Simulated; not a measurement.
The numbers below are computed, except where a source is named.
Removal energies from the roentgenium ion Rg35+, [Xe] 4f14 5d(3/2: 4, 5/2: 4), by Delta-SCF beside the eigenvalue of the level emptied. Level of theory: Dirac Kohn-Sham, BLYP, spin-unpolarised, spherical densities, finite nucleus; Fermi nuclear charge, rms radius of each element as measured or else 0.836 A^(1/3) + 0.57 fm (a radial shooting solver on a logarithmic mesh with Libxc functionals). Sub-shells are occupied by j as written (lower j first in brackets).

| removed from | final configuration | Delta-SCF (eV) | -eigenvalue (eV) |
|---|---|---|---|
| 5d5/2 | [Xe] 4f14 5d(3/2: 4, 5/2: 3) | 1222.9 | 1202.1 |
| 5d3/2 | [Xe] 4f14 5d(3/2: 3, 5/2: 4) | 1260.4 | 1239.0 |
| 5p3/2 | [Kr] 4d10 4f14 5s2 5p(1/2: 2, 3/2: 3) 5d(3/2: 4, 5/2: 4) | 1421.9 | 1400.0 |
| 5p1/2 | [Kr] 4d10 4f14 5s2 5p(1/2: 1, 3/2: 4) 5d(3/2: 4, 5/2: 4) | 1653.0 | 1628.3 |

Timing: 5 timed runs behind this needed 0.18 to 0.2 s of wall time each (median 0.19 s), on one thread (processor not recorded).
